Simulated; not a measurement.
Ra V, configuration [Hg] 6p4 (the NIST ground configuration).

All-electron calculation, Dirac Kohn-Sham, PBE, spin-unpolarised, spherical densities, point nucleus; open shells fill j = l - 1/2 first. Program: a radial shooting solver on a logarithmic mesh with Libxc functionals.

Energy parts (hartree):
part                       energy
total                 -25046.9623
kinetic                30047.9519
electron-nucleus      -63989.5969
Hartree                 9335.2556
exchange-correlation    -440.5729

Orbitals (lengths in bohr, moments of r in powers of bohr):
orbital  occ.  eigenvalue (hartree)      <r^2>
1s1/2       2             -3824.160  0.0002958
2s1/2       2             -703.1497   0.004392
2p1/2       2             -676.9201   0.003055
2p3/2       4             -563.8531   0.004227
3s1/2       2             -175.4025    0.02841
3p1/2       2             -163.5347    0.02565
3p3/2       4             -137.7955    0.03185
3d3/2       4             -118.7645    0.02405
3d5/2       6             -113.4300    0.02571
4s1/2       2             -44.05118     0.1334
4p1/2       2             -38.78668     0.1340
4p3/2       4             -32.23379     0.1628
4d3/2       4             -23.77998     0.1647
4d5/2       6             -22.56336     0.1741
4f5/2       6             -11.49879     0.1748
4f7/2       8             -11.19625     0.1798
5s1/2       2             -10.22230     0.5991
5p1/2       2              -8.26662     0.6620
5p3/2       4              -6.82730     0.8084
5d3/2       4              -3.99277      1.081
5d5/2       6              -3.78721      1.149
6s1/2       2              -2.55186      2.944
6p1/2       2              -2.00194      3.649
6p3/2       2              -1.75606      4.446

The highest occupied level is 6p3/2 at -47.785 eV. For comparison, the ionisation energy in NIST's Atomic Spectra Database is 53 eV (theoretical). In exact Kohn-Sham theory the highest level is minus the ionisation energy, but local and semilocal functionals leave it too shallow, through self-interaction and a potential that decays too fast; potentials with the right tail come closer.

Beside tabulated values, note that spin-unpolarised runs miss the spin-polarisation part of the exchange energy of open shells.

Time and hardware: the calculation behind this took 0.18 s of wall time on one thread (processor not recorded).
